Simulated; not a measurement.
Values are calculated unless marked as measured or tabulated.
All-electron atom: Li2+ in 1s1. Level of theory: Dirac Kohn-Sham, BP86, spin-unpolarised, spherical densities, finite nucleus; Fermi nuclear charge, rms radius 2.444 fm (a radial shooting solver on a logarithmic mesh with Libxc functionals).

Normalised radial functions P(r) = r R(r) (large component), r in bohr:

```
   r/bohr * 1s1/2 (the largest magnitude, 1.26, reaches the edge; | marks zero)
  0.02649 |          *
   0.0334 |             *
  0.04179 |                *
   0.0527 |                   *
  0.06593 |                       *
  0.08315 |                            *
    0.104 |                                 *
   0.1312 |                                       *
   0.1641 |                                            *
    0.207 |                                                 *
    0.259 |                                                    *
   0.3266 |                                                      *
   0.4086 |                                                     *
   0.5152 |                                                 *
   0.6446 |                                          *
   0.8129 |                                *
    1.017 |                      *
    1.283 |            *
    1.605 |      *
    2.024 |  *
```

1s1/2: eigenvalue -99.124 eV, 0 radial nodes, <r> = 0.513 bohr, 90 % of the charge inside 0.916 bohr.

Cost: the calculation behind this took 0.03 s on one thread (processor not recorded).
